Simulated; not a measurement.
Ni4+, 24 electrons, occupied as [Ar] 3d6. All-electron calculation, scalar-relativistic Kohn-Sham, LDA (Slater exchange, VWN5 correlation), spin-unpolarised, spherical densities, point nucleus. Program: a radial shooting solver on a logarithmic mesh with Libxc functionals.

Normalised radial functions P(r) = r R(r), r in bohr:

```
   r/bohr * 1s, o 3p (the largest magnitude, 3.86, reaches the edge; | marks zero, & curves that meet)
 0.002031                             o   *
 0.002645                             o    *
 0.003444                             o      *
 0.004485                             o       *
 0.005839                             o          *
 0.007604                             o            *
 0.009822                             o               *
  0.01279                             o                  *
  0.01665                             o                     *
  0.02169                             |o                      *
  0.02824                             |o                        *
  0.03648                             |o                         *
   0.0475                             | o                       *
  0.06185                             |  o                   *
  0.08053                             |   o             *
   0.1049                             |   o       *
   0.1365                             |    o*
   0.1764                             |  *o
   0.2297                             |*o
   0.2991                            o*
   0.3894                        o    *
   0.5071                     o       *
   0.6603                    o        *
   0.8529                      o      *
    1.111                        o    *
    1.446                          o  *
    1.883                            o*
    2.452                             &
    3.193                             &
    4.124                             &
     5.37                             &
    6.993                             &
```

1s: eigenvalue -8259.4 eV, 0 radial nodes, <r> = 0.0542 bohr, 90 % of the charge inside 0.0968 bohr. 3p: eigenvalue -132.84 eV, 1 radial node at r = 0.271 bohr, <r> = 0.758 bohr, 90 % of the charge inside 1.16 bohr.

Time and hardware: the run behind this took 0.09 s on one thread (processor not recorded).
